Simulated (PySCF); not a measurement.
Spectra and structures to be paired. The calculation used PySCF 2.14.0, density-fitted response routines, TDDFT CAM-B3LYP/def2-SVPD, vertical, gas phase, core orbitals frozen in the response. Geometries: PBE0-D3(BJ)/def2-SVP; one conformer of each isolated species. Triplets are in the Tamm–Dancoff approximation. Ions are computed without counter-ions or solvent.

A. `FC[Si@@H]1CCCO1`
B. `C=N[SiH2][PH3+]`
C. `N#Cc1ccn2ccccc12`
D. `N#CC1=CC=[N+]([O-])C=C1`

Lowest singlet levels (six at most, fewer where fewer were computed) with oscillator strengths:

1. 309 nm (f 0.102); 260 nm (f 0.097); 220 nm (f 0.293); 217 nm (f 0.000); 206 nm (f 0.000); 204 nm (f 0.374)
2. 322 nm (f 0.000); 220 nm (f 0.023); 193 nm (f 0.003); 191 nm (f 0.075); 180 nm (f 0.022); 163 nm (f 0.070); T1 3.34 eV
3. 297 nm (f 0.000); 278 nm (f 0.009); 272 nm (f 0.417); 213 nm (f 0.000); 209 nm (f 0.218); 192 nm (f 0.000); T1 2.31 eV
4. 178 nm (f 0.004); 163 nm (f 0.005); 158 nm (f 0.023); 155 nm (f 0.081); 151 nm (f 0.015); 149 nm (f 0.015); T1 6.58 eV

**Question.** Which spectrum belongs to which structure?

**Answer.** 1 = C, 2 = B, 3 = D, 4 = A.
- A: S1 at 6.97 eV, HOMO→LUMO+1 (44%), HOMO→LUMO (43%); Löwdin shares by element: HOMO oxygen 39%, carbon 22% or more, silicon 11% (atoms not listed hold the other 28%); LUMO carbon 23% or more, silicon 17%, oxygen 10% (atoms not listed hold the other 50%); HOMO -9.26 and LUMO 1.15 eV.
- B: S1 at 3.85 eV, HOMO→LUMO (95%); Löwdin shares by element: HOMO nitrogen 54%, carbon 16%, silicon 9%, hydrogen 6% or more; LUMO carbon 38%, nitrogen 28%, silicon 12%, hydrogen 6% or more (atoms not listed hold the other 16%); HOMO -13.00 and LUMO -4.58 eV.
- C: S1 at 4.01 eV, HOMO→LUMO (93%); Löwdin shares by element: HOMO carbon 52% or more (atoms not listed hold the other 48%); LUMO carbon 52% or more, nitrogen 11% or more (atoms not listed hold the other 37%); HOMO -7.28 and LUMO -0.52 eV; point group Cs, 2 of its 6 listed states under f = 0.0005.
- D: S1 at 4.17 eV, HOMO-1→LUMO (94%); Löwdin shares by element: HOMO oxygen 39%, carbon 21% or more, nitrogen 12% or more (atoms not listed hold the other 28%); LUMO carbon 24% or more, nitrogen 20% or more, oxygen 16% (atoms not listed hold the other 40%); HOMO -8.32 and LUMO -1.57 eV; point group C2v, 3 of its 6 listed states under f = 0.0005.

Time and hardware: 4 timed runs behind this (TDDFT CAM-B3LYP/def2-SVPD; inputs of 11 to 17 atoms) needed 48 s to 6.3 min of wall time each, on one thread of AMD EPYC 7R43 or Arm Neoverse V1 (where recorded). Some hosts were shared with other jobs.
